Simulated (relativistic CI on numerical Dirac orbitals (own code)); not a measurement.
# Bk³⁺: 5f valence photoemission

Computed with this model: Dirac-Coulomb-Breit CI, separate exchange-only KLI orbitals for each configuration, model QED, valence Slater integrals scaled by 0.8, multiplet model of photoemission in the sudden approximation; configurations [Rn] 5f8 → [Rn] 5f7; 300 K; Lorentzian 0.28 eV and Gaussian 0.3 eV FWHM. Energies are those of the free ion, without screening or charge transfer. The energies are binding energies and can lie tens of eV above those of solids. S is read from ⟨S²⟩ = S(S + 1).

Field parameters in Wybourne normalisation. The field is a parameter set, without covalency.

free ion: ground-state S = 2.72, centroid 37.36 eV. Peaks (eV, height): 34.1 (55), 36.4 (27), 37.5 (100), 38.5 (49), 39.0 (47), 40.1 (12).

D4h, B20 = -3540, B40 = -3640, B44 = 600, B60 = 1230, B64 = 880 cm⁻¹: ground-state S = 2.73, centroid 37.37 eV. Peaks (eV, height): 34.2 (50), 36.4 (26), 37.6 (100), 38.6 (43), 39.1 (37), 40.2 (10).

Strongest unbroadened transitions for free ion:

| Energy (eV) | Relative strength |
| --- | --- |
| 34.08 | 96.4 |
| 36.33 | 39.2 |
| 36.86 | 15.6 |
| 36.98 | 7.5 |
| 37.15 | 15.7 |
| 37.37 | 100.0 |
| 37.46 | 10.8 |
| 37.59 | 18.7 |
| 37.64 | 44.8 |
| 37.68 | 34.2 |
| 37.99 | 8.5 |
| 38.51 | 59.7 |
| 38.61 | 8.2 |
| 38.63 | 2.5 |
| 39.03 | 60.6 |
| 39.45 | 13.2 |
| 39.56 | 18.9 |
| 40.14 | 13.7 |
